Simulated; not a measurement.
Reaction (redistribution): `O[AsH][SiH3]` + `O/C=C/[SiH2]O` → `O/C=C/[SiH2][SiH3]` + `O[AsH]O`

Program: an electronic-structure code. Geometries: PBE0-D4/def2-TZVP. ΔE: electronic, gas phase. CBS: MP2 limit from def2 TZ/QZ plus the TZ coupled-cluster correction, frozen cores. Double bonds are as drawn, so ΔE can hold a change between cis and trans. Functionals use def2-TZVPP. B3LYP here is the variant with VWN-RPA as its local correlation; programs differ in this. For As outer-core shells are correlated without core-valence functions, which leaves a few kJ/mol of doubt a bond. Scalar relativity is left out up to krypton. One conformer a species, not always the lowest.

```
             level  ΔE (kcal/mol)  difference from CCSD(T)/CBS
            PBE-D4           21.2                         -4.1
         r2SCAN-D4           24.2                         -1.1
           PBE0-D4           23.6                         -1.7
          B3LYP-D4           24.7                         -0.6
           ωB97X-V           24.0                         -1.3
           ωB97M-V           25.6                          0.3
            B2PLYP           25.2                         -0.1
               PBE           21.1                         -4.2
            r2SCAN           24.3                         -1.0
              PBE0           23.5                         -1.8
             B3LYP           24.6                         -0.7
     HF/def2-TZVPP           28.9                          3.6
    MP2/def2-TZVPP           26.2                          0.9
SCS-MP2/def2-TZVPP           25.8                          0.5
   CCSD/def2-TZVPP           25.7                          0.4
CCSD(T)/def2-TZVPP           24.9                         -0.4
     HF/def2-QZVPP           28.5                          3.2
    MP2/def2-QZVPP           26.3                          1.0
SCS-MP2/def2-QZVPP           25.8                          0.5
      HF/CBS(def2)           28.4                          3.1
     MP2/CBS(def2)           26.6                          1.3
    CCSD/CBS(def2)           26.1                          0.8
       CCSD(T)/CBS           25.3                            0
```

Largest T1 diagnostic among the species: 0.013.

In def2-TZVPP, CCSD(T) changes the Hartree–Fock value by −4.0 kcal/mol (the triples alone add −0.9 kcal/mol) and MP2 changes it by −2.6 kcal/mol. From PBE to PBE0 (25 % exact exchange), in def2-TZVPP and without D4, ΔE moves by +2.4 kcal/mol.

CCSD(T)/CBS has its own doubt, a few kJ/mol and more with outer-core shells, so smaller differences from it don't rank the levels.

Wall times of runs on species here (6 to 13 atoms): PBE-D4/def2-TZVPP single point (4 runs), 1.9 to 2.8 s each; r2SCAN-D4/def2-TZVPP single point (4 runs), 3.9 to 5.5 s each; wB97X-V/def2-TZVPP single point (4 runs), 6 to 9.5 s each; wB97M-V/def2-TZVPP single point (4 runs), 8 to 13 s each; PBE0-D4/def2-TZVP relaxation (4 runs), 16 to 36 s each; CCSD(T)/def2-TZVPP single point (4 runs), 38 s to 2.5 min each. They ran on 2 to 4 threads of Arm Neoverse V1 or Intel Xeon Platinum 8488C. The hosts were shared, so the times are rough. The program was a development build.
